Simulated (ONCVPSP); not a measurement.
## Building the ONCV potential for Tb (BLYP, scalar-relativistic).

ONCVPSP 4.0.1 was run on this input:

```
# ATOM AND REFERENCE CONFIGURATION
# atsym  z   nc   nv     iexc    psfile
  Tb 65.00   11    3  -106131      upf
#
#   n    l    f
    1    0    2.00
    2    0    2.00
    2    1    6.00
    3    0    2.00
    3    1    6.00
    3    2   10.00
    4    0    2.00
    4    1    6.00
    4    2   10.00
    5    0    2.00
    5    1    6.00
    4    3    9.00
    5    2    1.00
    6    0    1.00
#
# PSEUDOPOTENTIAL AND OPTIMIZATION
# lmax
    3
#
#   l,   rc,      ep,       ncon, nbas, qcut
    0    3.85    0.00    5    9    1.80
    1    4.40    0.15    5    8    1.70
    2    4.00    0.00    5   10    4.70
    3    1.20    0.00    4    8   15.40
#
# LOCAL POTENTIAL
# lloc, lpopt,  rc(5),   dvloc0
    4    5    1.15   -1.00
#
# VANDERBILT-KLEINMAN-BYLANDER PROJECTORs
# l, nproj, debl
    0    2    2.60
    1    2    2.20
    2    2    1.10
    3    3    3.70
#
# MODEL CORE CHARGE
# icmod, fcfact, rcfact
    1    0.20    0.00
#
# LOG DERIVATIVE ANALYSIS
# epsh1, epsh2, depsh
   -2.00    5.00    0.02
#
# OUTPUT GRID
# rlmax, drl
    6.00    0.01
#
# TEST CONFIGURATIONS
# ncnf
    4
# nvcnf
#   n    l    f
    3
    4    3    9.00
    5    2    0.00
    6    0    2.00
#
    3
    4    3    9.00
    5    2    0.00
    6    0    1.00
#
    3
    4    3    9.00
    5    2    0.00
    6    0    0.00
#
    4
    4    3    9.00
    5    2    0.00
    6    0    0.00
    6    1    1.00
#
```

Command:

```bash
oncvpsp.x < Tb.dat > Tb.out
```

Output (shortened: citation, most of the input echo, consistency checks and plot data are left out):

```
ONCVPSP  (Optimized Norm-Conservinng Vanderbilt PSeudopotential)
scalar-relativistic version 4.0.1

LXC   Exchange
LXC     Becke 88 (GGA)
LXC   Correlation
LXC     Lee, Yang & Parr (GGA)
LXC     [1] C. Lee, W. Yang, and R. G. Parr,  Phys. Rev. B 37, 785 (1988)

sratom123: lschfb convergence ERROR n,l,iter=   4   3   4
```

The run stopped because the all-electron bound-state solver failed for one shell.

The run took about 0.07 s on one core of a shared server CPU.
